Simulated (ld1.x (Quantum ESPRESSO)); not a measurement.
Transferability test, TM semilocal potential for lanthanum

lanthanum (La), norm-conserving Troullier–Martins (semilocal form), made with ld1.x (Quantum ESPRESSO) 7.5 (LDA (PZ), scalar-relativistic). Core [Kr] 4d10, reference 4f0 5s2 5p6 5d1 6s2 6p0. Waves: 5p (bound): rc 2.70 bohr; 5d (bound): rc 2.65 bohr; 4f (bound, empty): rc 0.90 bohr; 5s (bound): rc 1.40 bohr. Local part: the s channel. Core correction: a·sin(br)/r model core inside 0.50 bohr.

Occupied shells without a wave of their own: 6s. They enter only through the test configuration that unscreens the potential, and ld1.x also counts them in the model core charge.

Energies are relative to the spin-unpolarised reference configuration 4f0 5s2 5p6 5d1 6s2 6p0; without spin polarisation the order of configurations can differ from experiment. Spin-polarised rows fill each open shell by Hund’s rule, majority spin first. Not all tests gave a result: 1 of 9 tests not solved or not reliable.

ld1.x takes every shell without a wave as core, so the model core holds the 6s electrons as well and exchange and correlation see them twice. This cancels in the reference configuration, but the file is broken for other ones, and its errors say nothing about a proper core correction.

| valence configuration | charge | ΔE all-electron (eV) | error AE − PS (meV) |
| --- | --- | --- | --- |
| 4f0 5s2 5p6 5d1 6s1 6p0 | +1 | 6.163 | -184 |
| 4f0 5s2 5p6 5d1 6s0 6p0 | +2 | 17.315 | -741 |
| 4f0 5s2 5p6 5d0 6s0 6p0 | +3 | 36.416 | -1177 |
| 4f1 5s2 5p6 5d0 6s1 6p0 | +1 | 6.332 | -498 |
| 4f0 5s2 5p6 5d1.5 6s1.5 6p0 | 0 | 0.362 | -30 |
| 4f0 5s2 5p6 5d2 6s1 6p0 | 0 | 0.828 | -61 |
| 4f0 5s2 5p6 5d1 6s2 6p0 (spin-polarised) | 0 | -0.097 | -8.8 |
| 4f0 5s2 5p6 5d1 6s1 6p0 (spin-polarised) | +1 | 5.737 | -292 |

Levels in the configuration 4f0 5s2 5p6 5d2 6s1 6p0:

| level | all-electron (eV) | pseudo (eV) |
| --- | --- | --- |
| 5s | -37.516 | -37.613 |
| 5p | -21.032 | -21.114 |
| 5d | -2.281 | -2.339 |
| 6s | -3.308 | -3.429 |

These tests converged, but a pseudo level misses the all-electron one widely, so the file describes the atom poorly there or has found another state: 4f0 5s2 5p6 5d1 6s0 6p0: empty 6p by 7.0 eV; 4f0 5s2 5p6 5d0 6s0 6p0: empty 6p by 10.0 eV.

The calculation behind this took 3.5 s on one thread (processor not recorded).
